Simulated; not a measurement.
Rf+, 103 electrons, occupied as [Rn] 5f14 6d1 7s2. All-electron calculation, Dirac Kohn-Sham, PBEsol, spin-unpolarised, spherical densities, point nucleus; open shells fill j = l - 1/2 first. Program: a radial shooting solver on a logarithmic mesh with Libxc functionals.

Normalised radial functions P(r) = r R(r) (large component), r in bohr:

r           5f5/2    6d5/2
0.001497   0.0000   0.0000
0.002062   0.0000   0.0001
0.002839   0.0000   0.0001
0.00391    0.0000   0.0003
0.005384   0.0000   0.0008
0.007415   0.0001   0.0018
0.01029    0.0004   0.0043
0.01418    0.0013   0.0096
0.01952    0.0037   0.0203
0.02688    0.0105   0.0399
0.03702    0.0281   0.0714
0.05098    0.0698   0.1109
0.07021    0.1570   0.1379
0.09746    0.3120   0.1104
0.1342     0.5032  -0.0014
0.1848     0.6166  -0.1475
0.2545     0.4612  -0.1762
0.3505    -0.0543   0.0107
0.4827    -0.7178   0.2508
0.6701    -1.1141   0.2318
0.9229    -1.0330  -0.0954
1.271     -0.6906  -0.4708
1.75      -0.3519  -0.6651
2.41      -0.1366  -0.6348
3.319     -0.0385  -0.4582
4.608     -0.0066  -0.2346
6.345     -0.0006  -0.0813
8.738     0.0000  -0.0162
12.03     0.0000  -0.0015

5f5/2: eigenvalue -26.870 eV, 1 radial node at r = 0.341 bohr, <r> = 0.929 bohr, 90 % of the charge inside 1.46 bohr. 6d5/2 (empty): eigenvalue -8.870 eV, 3 radial nodes at r = 0.134, 0.346, 0.854 bohr, <r> = 2.53 bohr, 90 % of the charge inside 3.94 bohr.

Cost: the run behind this took 0.2 s (wall time) on one thread (processor not recorded).
